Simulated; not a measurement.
Consider the redistribution: `C[O][GeH]([CH3])[SeH]` + `[OH][GeH2][F]` → `[CH3][GeH2][SeH]` + `C[O][GeH]([OH])[F]`.

Computed with an electronic-structure code on PBE0-D4/def2-TZVP structures; ΔE is electronic, products minus reactants. CBS: MP2 limit from def2 TZ/QZ plus the TZ coupled-cluster correction, frozen cores. Functionals use def2-TZVPP. For Ge, Se outer-core shells are correlated without core-valence functions, which leaves a few kJ/mol of doubt a bond. Scalar relativity is left out up to krypton. One conformer a species, not always the lowest.

```
                species  B2PLYP energy (Eh)
`C[O][GeH]([CH3])[SeH]`         -4634.04439
        `[OH][GeH2][F]`         -2253.54631
     `[CH3][GeH2][SeH]`         -4519.52509
   `C[O][GeH]([OH])[F]`         -2368.07034
```

Q: Work out ΔE.

A: ΔE = (-4519.52509) + (-2368.07034) − (-4634.04439) − (-2253.54631) = -0.00473 Eh = -3.0 kcal/mol. CCSD(T)/CBS gives -2.9 kcal/mol.

Largest T1 diagnostic among the species: 0.012.

The D4 term adds +1.0 kcal/mol with B3LYP and +0.6 kcal/mol with PBE0; it sums over pairs of atoms, weighted by their polarisabilities, and B3LYP, whose exchange is more repulsive, gets the larger term. In def2-TZVPP, CCSD(T) changes the Hartree–Fock value by +1.8 kcal/mol (the triples alone add +0.4 kcal/mol) and MP2 changes it by +2.2 kcal/mol.

B3LYP here is the variant with VWN-RPA as its local correlation; programs differ in this.

Wall-clock times of runs on species here (6 to 13 atoms): PBE0-D4/def2-TZVPP single point (4 runs), 1.5 to 15 s each on 2 to 4 threads, plus one NVIDIA H100 GPU for one of the runs; PBE0-D4/def2-TZVP vibrational analysis (2 runs), 44 to 64 s each on 2 to 4 threads. The processor was AMD EPYC 7R13 (where recorded). Some hosts and some GPUs were shared with other jobs. The program was a development build.
